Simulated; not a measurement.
Excited configurations of the neptunium ion Np+: one electron is placed in a higher orbital outside [Rn] 5f5. The ground configuration is [Rn] 5f4 6d1 7s1. Method: Dirac Kohn-Sham, PBE, spin-unpolarised, spherical densities, finite nucleus; open shells fill j = l - 1/2 first; Fermi nuclear charge, rms radius 5.7436 fm; computed with a radial shooting solver on a logarithmic mesh with Libxc functionals. Excitation = E - E(ground); binding = E(ion) - E, where the ion is the core of charge +2; n* = 2/sqrt(2 binding) in atomic units, and the quantum defect is n - n*.

6d3/2: excitation (eV) 0.451; binding (eV) 9.762; n* 2.361; quantum defect 3.639; eigenvalue (eV) -6.352; <r> (bohr) 3.140
6f5/2: excitation (eV) 6.718; binding (eV) 3.495; n* 3.946; quantum defect 2.054; eigenvalue (eV) -2.482; <r> (bohr) 8.798
7s1/2: excitation (eV) -1.295; binding (eV) 11.508; n* 2.175; quantum defect 4.825; eigenvalue (eV) -8.774; <r> (bohr) 3.843
7p1/2: excitation (eV) 1.804; binding (eV) 8.409; n* 2.544; quantum defect 4.456; eigenvalue (eV) -6.242; <r> (bohr) 4.703
7d3/2: excitation (eV) 5.646; binding (eV) 4.567; n* 3.452; quantum defect 3.548; eigenvalue (eV) -3.437; <r> (bohr) 7.887
7f5/2: excitation (eV) 7.856; binding (eV) 2.357; n* 4.805; quantum defect 2.195; eigenvalue (eV) -1.782; <r> (bohr) 14.99

The Delta-SCF ionisation energy is 10.213 eV (NIST Atomic Spectra Database: 11.5 eV, semi-empirical). Self-interaction in the functional shifts the binding energies and quantum defects, so they are the method's values and not measured ones. Spin polarisation and multiplet splitting are left out, so open shells lie too high by an amount that depends on their filling. A negative excitation energy means that this level of theory puts the configuration below the NIST ground configuration.

Beside tabulated values, note that spin-unpolarised runs miss the spin-polarisation part of the exchange energy of open shells.

Time and hardware: 8 timed runs behind this needed 0.21 to 0.25 s of wall time each (median 0.23 s), on one thread (processor not recorded).
